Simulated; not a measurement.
All-electron atom: Pa XXXVI in [Kr] 4d10 4f10 (the NIST ground configuration).

All-electron calculation, scalar-relativistic Kohn-Sham, r2SCAN, spin-polarised, spherical densities, finite nucleus; open shells are filled with parallel spins first (spin-orbit coupling, left out, can overturn this in heavy ions); meta-GGA in the generalised Kohn-Sham scheme; Fermi nuclear charge, rms radius 5.6995 fm. Program: a radial shooting solver on a logarithmic mesh with Libxc functionals.

Energy parts (hartree):
total: -26558.0350
kinetic: 31152.3774
electron-nucleus: -64592.5959
Hartree: 7297.9134
exchange-correlation: -415.7299

Orbitals (lengths in bohr, moments of r in powers of bohr; <r^-3> diverges for s and p1/2; r(max) is where P^2 peaks):
orbital,occ.,eigenvalue (hartree),<r^-3>,<r>,<r^2>,r(max)
1s up,1,-4197.967,-,0.01388,0.0002701,0.008288
1s down,1,-4197.968,-,0.01388,0.0002701,0.008288
2s up,1,-818.8703,-,0.05824,0.004038,0.04910
2s down,1,-818.8663,-,0.05824,0.004037,0.04910
2p up,3,-690.4752,45400,0.05411,0.003589,0.04183
2p down,3,-690.4700,45400,0.05410,0.003589,0.04183
3s up,1,-238.8247,-,0.1499,0.02573,0.1387
3s down,1,-238.5550,-,0.1498,0.02569,0.1386
3p up,3,-202.8882,11050,0.1537,0.02743,0.1411
3p down,3,-202.6047,11070,0.1536,0.02738,0.1410
3d up,5,-171.1643,1237,0.1398,0.02281,0.1154
3d down,5,-170.9482,1240,0.1396,0.02275,0.1153
4s up,1,-90.70348,-,0.3185,0.1142,0.3059
4s down,1,-90.33436,-,0.3190,0.1145,0.3061
4p up,3,-78.52234,3097,0.3389,0.1300,0.3245
4p down,3,-78.18199,3079,0.3394,0.1304,0.3247
4d up,5,-66.19556,326.6,0.3458,0.1368,0.3248
4d down,5,-65.85036,324.3,0.3465,0.1374,0.3251
4f up,7,-53.51415,76.62,0.3300,0.1249,0.2771
4f down,3,-53.10633,76.29,0.3310,0.1258,0.2777
5s up,0,-45.56572,-,0.5920,0.3906,0.5914
5s down,0,-45.37415,-,0.5936,0.3926,0.5927
5p up,0,-40.78921,1096,0.6342,0.4495,0.6359
5p down,0,-40.62053,1087,0.6362,0.4522,0.6376

The highest occupied level is 4f down at -1445.1 eV. Spin moment in Bohr magnetons: 4. For comparison, the ionisation energy in NIST's Atomic Spectra Database is 1450 eV (theoretical). In exact Kohn-Sham theory the highest level is minus the ionisation energy, but local and semilocal functionals leave it too shallow, through self-interaction and a potential that decays too fast; potentials with the right tail come closer. The density falls to 0.001 e/bohr^3 at r = 1.06 bohr.

Timing: the calculation behind this took 0.2 s on one thread (processor not recorded).
